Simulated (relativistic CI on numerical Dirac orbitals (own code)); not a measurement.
## Sensitivity of the levels of No53+ to α and to the nuclear radius

These numbers are calculated, not measured: Dirac-Coulomb-Breit CI, separate exchange-only KLI orbitals for each configuration, derivatives by finite differences, unscaled Slater integrals, QED left out (own radial code, finite nucleus).

Configuration list (outside the closed core [Ar] 3d10 4p6): 4s²4d¹⁰4f³, 4s²4d¹⁰4f²5s, 4s²4d¹⁰4f²5p, 4s²4d¹⁰4f5s², 4s4d¹⁰4f⁴, 4s²4d¹⁰4f5s5p, 4s²4d¹⁰4f²5d, 4s²4d⁹4f²5s². Levels of other configurations are missing.

With x = (α/α₀)² − 1 an excitation energy changes as ω = ω₀ + qx; K = 2q/ω₀ is the relative enhancement. Terms are leading LS components, so labels can repeat. The field-shift factor is F = δν/δ⟨r²⟩ for the transition from the lowest level.

Lowest level 4s²4d¹⁰4f³ ⁴I°9/2.

```tsv
Level	ω₀ (cm⁻¹)	q (cm⁻¹)	F (GHz/fm²)
4s²4d¹⁰4f³ ²D°3/2	76084	3483	3.19
4s²4d¹⁰4f³ ⁴G°5/2	123279	8991	5.94
4s²4d¹⁰4f³ ⁴I°11/2	194397	198500	37.3
4s²4d¹⁰4f³ ²G°9/2	233243	194700	38.2
4s²4d¹⁰4f³ ²K°13/2	257718	203400	40.7
4s²4d¹⁰4f³ ⁴F°5/2	262913	200700	40.1
4s²4d¹⁰4f³ ⁴S°3/2	265101	201900	40.2
4s²4d¹⁰4f³ ²G°7/2	265634	199000	40
4s²4d¹⁰4f³ ²L°15/2	292182	199500	41.6
4s²4d¹⁰4f³ ⁴G°7/2	300487	207100	42.5
4s²4d¹⁰4f³ ⁴D°1/2	322724	200400	42.4
4s²4d¹⁰4f³ ⁴D°5/2	323230	197800	41.9
4s²4d¹⁰4f³ ²I°11/2	323851	198700	42.4
```

At this charge energies of transitions that change n are usually good to better than 1 %, and those within a shell (Δn = 0) to a few per cent.

(1) Which transition from the lowest level has the largest |K|?

Results:

(1) 4s²4d¹⁰4f³ ⁴I°11/2 at 194397 cm⁻¹, K = 2.04.
